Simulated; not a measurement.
Reaction (ligand exchange at a B–C bond): `O=CB(O)O` + `FC(F)(F)S` → `OB(O)SC(F)(F)F` + `C=O`

Program: an electronic-structure code. Geometries: PBE0-D4/def2-TZVP. ΔE: electronic, gas phase. CBS: MP2 limit from def2 TZ/QZ plus the TZ coupled-cluster correction, frozen cores. This one scheme is used for every species. Each species was taken in one conformer, which may not be the lowest.

```csv
species,CCSD(T)/CBS(def2) energy (Eh)
`O=CB(O)O`,-290.26627
`FC(F)(F)S`,-735.79424
`OB(O)SC(F)(F)F`,-911.68512
`C=O`,-114.39408
```

Question: Work out ΔE.

Answer: ΔE = (-911.68512) + (-114.39408) − (-290.26627) − (-735.79424) = -0.01869 Eh = -49.1 kJ/mol.

Largest T1 diagnostic among the species: 0.015.

In def2-TZVPP, CCSD(T) changes the Hartree–Fock value by −4.7 kJ/mol (the triples alone add −2.0 kJ/mol) and MP2 changes it by −9.8 kJ/mol. The D4 term adds −6.3 kJ/mol with B3LYP and −3.6 kJ/mol with PBE0; it sums over pairs of atoms, weighted by their polarisabilities, and B3LYP, whose exchange is more repulsive, gets the larger term.

B3LYP here is the variant with VWN-RPA as its local correlation; programs differ in this.

Wall times of runs on species here: PBE0-D4/def2-TZVP vibrational analysis (3 runs), 4 to 63 s each. They ran on 2 threads of Intel Xeon 6975P-C (where recorded). Some shared hosts; development build.
